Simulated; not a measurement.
Reactions of CH₈O₂Si₂, SMILES `C[Si](O)(O)[SiH3]`.

Program: an electronic-structure code. Geometries: PBE0-D4/def2-TZVP. ΔE: electronic, gas phase. CCSD(T)/CBS is the MP2 limit (def2-TZVPP, def2-QZVPP) plus CCSD(T) − MP2 in def2-TZVPP, frozen cores. This one scheme is used for every species. Double bonds are as drawn, so ΔE can hold a change between cis and trans. Functionals use def2-TZVPP. For Br, Ga, Se outer-core shells are correlated without core-valence functions, which leaves a few kJ/mol of doubt a bond. Scalar relativity is left out up to krypton. One conformer a species, not always the lowest.

```tsv
reaction	MP2/CBS(def2) (eV)	ωB97M-V (eV)	B2PLYP (eV)	ωB97X-V (eV)
`C[Si](O)(O)[SiH3]` + `CC(N)=O` → `C[Si](N)(O)[SiH3]` + `CC(=O)O`	0.43	0.39	0.42	0.39
`C[Si](O)(O)[SiH3]` → `CO[SiH](O)[SiH3]`	1.11	1.03	0.98	0.97
`C[Si](O)(O)[SiH3]` → `OC[SiH2][SiH2]O`	2.51	2.41	2.40	2.35
`C[Si](O)(O)[SiH3]` + `[SH][GaH2]` → `C[S][GaH2]` + `O[SiH](O)[SiH3]`	0.65	0.68	0.64	0.65
`C[Si](O)(O)[SiH3]` + `O[SiH2][SeH]` → `O[SiH2][Se][SiH3]` + `C[SiH](O)O`	-1.00	-0.88	-0.85	-0.81
`C[Si](O)(O)[SiH3]` + `C/N=C\N` → `C/N=C/N[SiH3]` + `C[SiH](O)O`	-0.92	-0.86	-0.86	-0.79
`C[Si](O)(O)[SiH3]` + `C=C1CC1C` → `C[Si](C)(O)O` + `C=C1CC1[SiH3]`	-0.72	-0.68	-0.62	-0.58
`C[Si](O)(O)[SiH3]` + `COBCl` → `[SiH3]OBCl` + `C[Si](C)(O)O`	-2.24	-2.10	-2.06	-1.99
`C[Si](O)(O)[SiH3]` + `NN[SiH3]` → `NN([SiH3])[SiH3]` + `C[SiH](O)O`	-0.83	-0.75	-0.75	-0.68
`C[Si](O)(O)[SiH3]` + `[OH][Ga]([Br])[Br]` → `[SiH3][O][Ga]([Br])[Br]` + `C[SiH](O)O`	-1.27	-1.20	-1.23	-1.15
```

**Question.** Give the CCSD(T)/CBS values in the same order. (Best estimate.)

**Answer.** The program gave: 0.40, 1.05, 2.43, 0.65, -0.87, -0.83, -0.63, -2.09, -0.74, -1.19 eV.

Largest T1 diagnostic: 0.015, for `CC(=O)O`.

Wall-clock times of runs on species here (5 to 14 atoms): PBE0-D4/def2-TZVPP single point (23 runs), 1.1 to 12 s each on 2 to 4 threads, plus one NVIDIA H100 GPU for 2 of the runs; PBE0-D4/def2-TZVP vibrational analysis (17 runs), 30 s to 4.1 min each on 2 to 4 threads, plus one NVIDIA H100 GPU for 2 of the runs. They ran on various AMD EPYC, Arm Neoverse and Intel Xeon processors (where recorded). Some hosts and some GPUs were shared with other jobs. The program was a development build.
